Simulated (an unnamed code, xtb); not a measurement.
One start relaxed at several levels (xtb for GFN2-xTB, else the unnamed code in def2-TZVP; the unnamed code runs restricted): H10Si5, drawn as [SiH3][Si]1([SiH3])[SiH2][SiH2]1.

```xyz
15

Si    -1.8906     0.0153     1.3461
Si    -0.2343     1.2957    -1.9113
Si     1.0554    -1.7868    -0.1657
Si     1.8573    -0.0102     0.9403
Si    -0.1425     0.0878    -0.0379
H     -2.1936     1.3740     1.8189
H     -3.0537    -0.5317     0.6324
H     -1.5630    -0.8460     2.4919
H     -1.3307     0.8003    -2.7562
H      1.0417     1.1676    -2.6305
H     -0.4705     2.7060    -1.5698
H      1.6694    -2.0061    -1.4835
H      0.5583    -2.8650     0.7017
H      2.9039     0.7290     0.2193
H      1.7928    -0.1298     2.4043
```
Charge 0, spin multiplicity 1.

Bonds are judged by distance (1.2 times the sum of covalent radii, 1.32 for bridging hydrogen, 1.5 where pieces are held stiffly; atoms across a flat four-ring of two O, N, S or halogen bridges, and doubly bridged s-block atoms, are not joined).

| level | first stationary point | lowering from it (kcal/mol) | final structure | point group | Si–Si bonds (Å) | Si–H bonds (Å) | lowest mode (cm⁻¹) | rough cost (core-s, shared machine) |
|---|---|---|---|---|---|---|---|---|
| GFN2-xTB | minimum | 0.0 | same bonds | C2v | 2.322 to 2.392 | 1.462 to 1.467 | 31 | - |
| PBE | minimum | 0.0 | same bonds | C2v | 2.327 to 2.352 | 1.494 to 1.497 | 48 | 600 |
| PBE0 | minimum | 0.0 | same bonds | C2v | … | … | 50 | 1000 |

Question: Estimate the withheld PBE0 entries.

Answer: 
- PBE0, Si–Si bonds (Å): 2.315 to 2.339
- PBE0, Si–H bonds (Å): 1.484 to 1.488

GFN2-xTB: Another start of this set ends 28.6 kcal/mol lower at this level ([SiH2]1[SiH2][SiH2][SiH2][SiH2]1; C2v).
PBE: Another start of this set ends 23.1 kcal/mol lower at this level ([SiH2]1[SiH2][SiH2][SiH2][SiH2]1; C1).
PBE0: Another start of this set ends 24.6 kcal/mol lower at this level ([SiH2]1[SiH2][SiH2][SiH2][SiH2]1; C1).
